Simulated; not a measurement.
The numbers below are computed, except where a source is named.
All-electron atom: the rhodium ion Rh13+ in [Ar] 3d10 4s2 4p2.

Code: a radial shooting solver on a logarithmic mesh with Libxc functionals. Model: Dirac Kohn-Sham, HCTH/407, spin-unpolarised, spherical densities, finite nucleus; open shells are shared between the two j in proportion to 2j + 1; Fermi nuclear charge, rms radius 4.4945 fm.

Energy parts (Ry):
| part | energy |
|---|---|
| total | -9459.71355 |
| kinetic | 9865.85473 |
| electron-nucleus | -22205.81297 |
| Hartree | 3144.22478 |
| exchange-correlation | -263.98009 |

Orbitals (lengths in bohr, moments of r in powers of bohr; r(max) is where P^2 peaks):
| orbital | occ. | eigenvalue (Ry) | <r> | r(max) | small-component weight |
|---|---|---|---|---|---|
| 1s1/2 | 2 | -1713.517 | 0.03264 | 0.02119 | 2.70e-02 |
| 2s1/2 | 2 | -267.0573 | 0.1415 | 0.1199 | 5.63e-03 |
| 2p1/2 | 2 | -249.0714 | 0.1202 | 0.09289 | 5.64e-03 |
| 2p3/2 | 4 | -238.4272 | 0.1250 | 0.09696 | 5.43e-03 |
| 3s1/2 | 2 | -64.64316 | 0.3876 | 0.3504 | 1.58e-03 |
| 3p1/2 | 2 | -57.57812 | 0.3793 | 0.3366 | 1.53e-03 |
| 3p3/2 | 4 | -55.71051 | 0.3896 | 0.3461 | 1.47e-03 |
| 3d3/2 | 4 | -43.22289 | 0.3616 | 0.2869 | 1.36e-03 |
| 3d5/2 | 6 | -42.84856 | 0.3649 | 0.2896 | 1.35e-03 |
| 4s1/2 | 2 | -24.24388 | 0.8759 | 0.8324 | 4.98e-04 |
| 4p1/2 | 0.666667 | -21.79366 | 0.9050 | 0.8557 | 4.65e-04 |
| 4p3/2 | 1.33333 | -21.36981 | 0.9221 | 0.8734 | 4.54e-04 |

The highest occupied level is 4p3/2 at -290.75 eV. For comparison, the ionisation energy in NIST's Atomic Spectra Database is 306 eV (theoretical). In exact Kohn-Sham theory the highest level is minus the ionisation energy, but local and semilocal functionals leave it too shallow, through self-interaction and a potential that decays too fast; potentials with the right tail come closer. The electron density at the nucleus is 1.209e+05 e/bohr^3.

Beside tabulated values, note that spin-unpolarised runs miss the spin-polarisation part of the exchange energy of open shells.

Time and hardware: the calculation behind this needed 0.16 s of wall time on one thread (processor not recorded).
